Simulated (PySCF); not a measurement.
A species of formula C6H10O has this rotational fingerprint, computed with PBE0/pcSseg-1 in PySCF (dipole) on a GFN2-xTB geometry, gas phase:

- Rotational constants: A = 6416, B = 1733, C = 1459 MHz
- Dipole components: |μa| = 0.43 D, |μb| = 0.80 D, |μc| = 0.95 D
- Inertial defect: -24.00 u·Å²
- κ: -0.89

Question: Which structure is it? (One computed conformer of each.)
A. `[CH3:1][C:2](=[O:3])[CH:4]=[C:5]([CH3:6])[CH3:7]` with C1–C2–C4–C5 -173°
B. `[CH2:1]=[C:2]([CH3:3])[C@@H:4]1[CH2:5][CH2:6][O:7]1` with C1–C2–C4–C5 103°
C. `[CH2:1]=[CH:2]/[CH:3]=[CH:4]\[O:5][CH2:6][CH3:7]` with C1–C2–C3–C4 180°, C3–C4–O5–C6 175°, C4–O5–C6–C7 173°
D. `[CH3:1][O:2][C@@:3]12[CH2:4][C@@H:5]([CH2:6]1)[CH2:7]2` with C1–O2–C3–C4 180°
E. `[CH3:1][CH2:2][O:3][C@@H:4]1[CH:5]=[CH:6][CH2:7]1` with C1–C2–O3–C4 -71°, C2–O3–C4–C5 -168°

Answer: E. It is CCO[C@@H]1C=CC1, an asymmetric top, point group C1. The candidates at the same level (rigid rotor, commonest isotopes):

| SMILES | A (MHz) | B (MHz) | C (MHz) | μa (D) | μb (D) | μc (D) | Δ (u·Å²) | point group | rotor |
| --- | --- | --- | --- | --- | --- | --- | --- | --- | --- |
| CC(=O)C=C(C)C | 5049 | 1669 | 1286 | 1.82 | 2.39 | 0.11 | -9.87 | – | asymmetric top |
| C=C(C)[C@@H]1CCO1 | 5025 | 2058 | 1676 | 0.09 | 2.02 | 0.80 | -44.66 | C1 | asymmetric top |
| C=C/C=C\OCC | 8139 | 1085 | 970.4 | 2.08 | 1.03 | 0.09 | -6.96 | – | near-prolate asymmetric top |
| COC12CC(C1)C2 | 5523 | 2171 | 2098 | 0.05 | 1.29 | 0.00 | -83.36 | Cs | near-prolate asymmetric top |
| CCO[C@@H]1C=CC1 | 6416 | 1733 | 1459 | 0.43 | 0.80 | 0.95 | -24.00 | C1 | asymmetric top |

`CC(=O)C=C(C)C` has A 21 % too low; `C=C/C=C\OCC` has B 37 % too low; `COC12CC(C1)C2` has C 44 % too high; `C=C(C)[C@@H]1CCO1` has A 22 % too low. No structure here is proved a minimum.

Time and hardware: 5 timed runs behind this (PBE0/pcSseg-1 NMR shielding; inputs of 17 atoms) took 16 to 72 s of wall time each (median 59 s), on one thread of Intel Xeon 6975P-C or Intel Xeon at 2.5 GHz (where recorded). Some hosts were shared with other jobs, which can slow a run.
